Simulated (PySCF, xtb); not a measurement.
C2H7O2, SMILES OCC[OH2+], charge +1. One conformer was computed; it need not be the lowest.

Harmonic wavenumbers (cm⁻¹) from GFN2-xTB run with xtb at its own minimum, in rising order: 140, 276, 451, 509, 577, 846, 925, 972, 1019, 1064, 1085, 1109, 1177, 1194, 1209, 1270, 1319, 1330, 1430, 1456, 2019, 2971, 3002, 3024, 3045, 3373, 3534.

Problem. What does PBE0-D3(BJ)/def2-SVP (PySCF) give at its own minimum? (Estimate from the structure and the level; the computed values follow.)

Solution. 197, 356, 455, 534, 639, 855, 926, 976, 1015, 1091, 1096, 1159, 1251, 1267, 1283, 1384, 1441, 1454, 1493, 1514, 2325, 3095, 3127, 3174, 3223, 3777, 3845. Paired by order, the mean absolute difference is 98 cm⁻¹ and the zero-point energies are 57.6 and 61.4 kcal/mol.
